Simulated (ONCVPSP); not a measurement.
## PBE ONCV dataset for polonium, scalar-relativistic all-electron reference.

Input for ONCVPSP 4.0.1:

```
# ATOM AND REFERENCE CONFIGURATION
# atsym  z   nc   nv     iexc    psfile
  Po 84.00   12    3        4      upf
#
#   n    l    f
    1    0    2.00
    2    0    2.00
    2    1    6.00
    3    0    2.00
    3    1    6.00
    3    2   10.00
    4    0    2.00
    4    1    6.00
    4    2   10.00
    4    3   14.00
    5    0    2.00
    5    1    6.00
    5    2   10.00
    6    0    2.00
    6    1    4.00
#
# PSEUDOPOTENTIAL AND OPTIMIZATION
# lmax
    2
#
#   l,   rc,      ep,       ncon, nbas, qcut
    0    1.50    0.00    5    8    5.10
    1    2.30    0.00    5    9    4.00
    2    1.50    0.00    5   10   12.60
#
# LOCAL POTENTIAL
# lloc, lpopt,  rc(5),   dvloc0
    0    5    1.50    0.00
#
# VANDERBILT-KLEINMAN-BYLANDER PROJECTORs
# l, nproj, debl
    0    0    2.20
    1    2    3.80
    2    2    0.90
#
# MODEL CORE CHARGE
# icmod, fcfact, rcfact
    1    0.30    0.00
#
# LOG DERIVATIVE ANALYSIS
# epsh1, epsh2, depsh
   -3.00    5.00    0.02
#
# OUTPUT GRID
# rlmax, drl
    6.00    0.01
#
# TEST CONFIGURATIONS
# ncnf
    4
# nvcnf
#   n    l    f
    3
    5    2   10.00
    6    0    2.00
    6    1    3.00
#
    3
    5    2   10.00
    6    0    2.00
    6    1    2.00
#
    3
    5    2   10.00
    6    0    2.00
    6    1    1.00
#
    3
    5    2   10.00
    6    0    2.00
    6    1    0.00
#
```

Command:

```bash
oncvpsp.x < Po.dat > Po.out
```

The program printed (shortened: citation, most of the input echo, consistency checks and plot data are left out):

```
ONCVPSP  (Optimized Norm-Conservinng Vanderbilt PSeudopotential)
scalar-relativistic version 4.0.1

#   n    l    f        energy (Ha)
    1    0    2.00    -3.4283652E+03
    2    0    2.00    -6.1874724E+02
    2    1    6.00    -5.2761649E+02
    3    0    2.00    -1.5017038E+02
    3    1    6.00    -1.2423573E+02
    3    2   10.00    -9.8640120E+01
    4    0    2.00    -3.4926091E+01
    4    1    6.00    -2.6433518E+01
    4    2   10.00    -1.6865319E+01
    4    3   14.00    -6.3624023E+00
    5    0    2.00    -6.3175268E+00
    5    1    6.00    -3.9023360E+00
    5    2   10.00    -1.2211469E+00
    6    0    2.00    -6.2152201E-01
    6    1    4.00    -2.0660707E-01

Reference configufation results
  iterations    23
  all-electron total energy (Ha)   -2.21927148D+04

Begin loop to  construct optimized pseudo wave functions
and semi-local pseudopoentials for all angular momenta

Calculating optimized projector #   1

 for l=   0

    Fraction of norm inside rc  0.196941
    Optimizing pswf for qcut=   5.11 a_B^-1,  ecut=  13.06 Ha

optimize: ERROR ps0norm > uunorm, code will stop
```

The run stopped because the continuity conditions at rc already need more norm inside rc than the all-electron wave has, so norm conservation cannot be met.

The run took about 0.36 s on one core of a shared server CPU.
